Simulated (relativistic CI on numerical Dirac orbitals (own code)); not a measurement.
**Np⁶⁺: 4f photoemission**

Computed with this model: Dirac-Coulomb-Breit CI, orbitals from a KLI potential per configuration, QED by a radiative potential, valence Slater integrals scaled by 0.7, multiplet model of photoemission in the sudden approximation; configurations [Rn] 5f → [Xe] 4f13 5d10 5f 6s2 6p6; 300 K; Lorentzian 0.5 eV and Gaussian 0.6 eV FWHM. Energies are those of the free ion, without screening or charge transfer. The energies are binding energies and can lie tens of eV above those of solids. S is read from ⟨S²⟩ = S(S + 1).

Computed curve for free ion, scaled to 100 at the maximum (points under 2 are left out and the grid is thinned):

(Energy (eV), Intensity): (489.1, 2.0), (489.4, 2.5), (489.7, 3.4), (490.0, 4.8), (490.4, 9.4), (490.7, 17.1), (491.0, 27.9), (491.3, 46.7), (491.6, 74.9), (491.9, 89.0), (492.2, 94.5), (492.5, 99.8), (492.9, 63.1), (493.2, 30.4), (493.5, 15.8), (493.8, 10.1), (494.1, 6.7), (494.4, 4.4), (494.7, 3.2), (495.0, 2.5), (500.9, 2.1), (501.2, 2.6), (501.5, 3.6), (501.8, 5.4), (502.1, 9.5), (502.4, 19.4), (502.7, 37.6), (503.0, 54.0), (503.4, 56.6), (503.7, 67.8), (504.0, 75.3), (504.3, 54.4), (504.6, 26.9), (504.9, 12.6), (505.2, 7.2), (505.5, 4.7), (505.9, 2.9), (506.2, 2.1), (514.9, 2.6), (515.2, 2.0)

The ground state has S = 0.50, and the centroid lies at 497.14 eV.
